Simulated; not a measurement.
Species: Fl I. Configuration: [Rn] 5f14 6d10 7s2 7p2 (a chosen configuration; the ground configuration is not known). Calculated with a radial shooting solver on a logarithmic mesh with Libxc functionals: scalar-relativistic Kohn-Sham, BP86, spin-polarised, spherical densities, point nucleus; open shells are filled with parallel spins first (spin-orbit coupling, left out, can overturn this in heavy ions).

Normalised radial functions P(r) = r R(r), r in bohr:

| r | 6d down | 7s up |
|---|---|---|
| 0.0009876 | 0.0000 | 0.0633 |
| 0.001159 | 0.0001 | 0.0670 |
| 0.001371 | 0.0001 | 0.0707 |
| 0.001609 | 0.0001 | 0.0738 |
| 0.001888 | 0.0002 | 0.0764 |
| 0.002216 | 0.0003 | 0.0781 |
| 0.002621 | 0.0004 | 0.0788 |
| 0.003076 | 0.0006 | 0.0781 |
| 0.003609 | 0.0009 | 0.0755 |
| 0.004236 | 0.0014 | 0.0706 |
| 0.005011 | 0.0021 | 0.0627 |
| 0.00588 | 0.0031 | 0.0521 |
| 0.0069 | 0.0046 | 0.0380 |
| 0.008097 | 0.0069 | 0.0205 |
| 0.009579 | 0.0103 | -0.0014 |
| 0.01124 | 0.0151 | -0.0249 |
| 0.01319 | 0.0218 | -0.0496 |
| 0.01548 | 0.0312 | -0.0736 |
| 0.01817 | 0.0441 | -0.0939 |
| 0.02149 | 0.0621 | -0.1073 |
| 0.02522 | 0.0845 | -0.1082 |
| 0.02959 | 0.1120 | -0.0940 |
| 0.03473 | 0.1441 | -0.0626 |
| 0.04108 | 0.1803 | -0.0122 |
| 0.04821 | 0.2127 | 0.0462 |
| 0.05657 | 0.2360 | 0.1032 |
| 0.06639 | 0.2410 | 0.1432 |
| 0.07853 | 0.2152 | 0.1481 |
| 0.09216 | 0.1526 | 0.1060 |
| 0.1082 | 0.0515 | 0.0206 |
| 0.1269 | -0.0773 | -0.0866 |
| 0.1501 | -0.2140 | -0.1794 |
| 0.1762 | -0.3057 | -0.2032 |
| 0.2068 | -0.3187 | -0.1369 |
| 0.2426 | -0.2279 | 0.0074 |
| 0.287 | -0.0299 | 0.1795 |
| 0.3368 | 0.2042 | 0.2765 |
| 0.3953 | 0.4003 | 0.2416 |
| 0.4638 | 0.4757 | 0.0700 |
| 0.5443 | 0.3825 | -0.1693 |
| 0.6439 | 0.1171 | -0.3691 |
| 0.7556 | -0.2248 | -0.4078 |
| 0.8867 | -0.5598 | -0.2645 |
| 1.041 | -0.8072 | 0.0171 |
| 1.231 | -0.9254 | 0.3595 |
| 1.445 | -0.9040 | 0.6285 |
| 1.695 | -0.7860 | 0.7788 |
| 1.989 | -0.6179 | 0.7970 |
| 2.353 | -0.4338 | 0.7020 |
| 2.762 | -0.2815 | 0.5498 |
| 3.241 | -0.1661 | 0.3838 |
| 3.803 | -0.0885 | 0.2379 |
| 4.499 | -0.0405 | 0.1254 |
| 5.279 | -0.0168 | 0.0587 |
| 6.195 | -0.0060 | 0.0233 |
| 7.27 | -0.0018 | 0.0076 |
| 8.6 | -0.0004 | 0.0019 |
| 10.09 | -0.0001 | 0.0004 |
| 11.84 | 0.0000 | 0.0001 |

6d down: eigenvalue -16.949 eV, 3 radial nodes at r = 0.116, 0.293, 0.682 bohr, <r> = 1.54 bohr, 90 % of the charge inside 2.29 bohr. 7s up: eigenvalue -16.127 eV, 6 radial nodes at r = 0.00949, 0.0425, 0.112, 0.241, 0.487, 1.03 bohr, <r> = 2.16 bohr, 90 % of the charge inside 3.14 bohr.

Cost: the calculation behind this took 0.59 s of wall time on one thread (processor not recorded).
